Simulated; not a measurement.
Problem. At51+, configuration [Ar] 3d10 4s2 4p4 (the NIST ground configuration). All-electron calculation, Dirac Kohn-Sham, PBE, spin-unpolarised, spherical densities, finite nucleus; open shells fill j = l - 1/2 first; Fermi nuclear charge, rms radius 5.5391 fm. Program: a radial shooting solver on a logarithmic mesh with Libxc functionals. Some entries of the table are withheld. Estimate them.

| orbital | occ. | eigenvalue (hartree) | <r> (bohr) |
|---|---|---|---|
| 1s1/2 | 2 | -3617.064 | 0.01529 |
| 2s1/2 | 2 | -737.2974 | 0.06351 |
| 2p1/2 | 2 | -713.5185 | 0.05189 |
| 2p3/2 | 4 | -617.7495 | 0.06115 |
| 3s1/2 | 2 | -251.4552 | 0.1629 |
| 3p1/2 | 2 | -240.9155 | 0.1534 |
| 3p3/2 | 4 | -218.5235 | 0.1692 |
| 3d3/2 | 4 | (1) | 0.1462 |
| 3d5/2 | 6 | (2) | 0.1509 |
| 4s1/2 | 2 | -120.3955 | 0.3254 |
| 4p1/2 | 2 | (3) | 0.3205 |
| 4p3/2 | 2 | (4) | 0.3431 |

Solution. 
(1) 3d3/2 eigenvalue (hartree): -201.7518
(2) 3d5/2 eigenvalue (hartree): -196.9788
(3) 4p1/2 eigenvalue (hartree): -115.7663
(4) 4p3/2 eigenvalue (hartree): -108.2626

Timing: the run behind this took 0.07 s of wall time on one thread (processor not recorded).
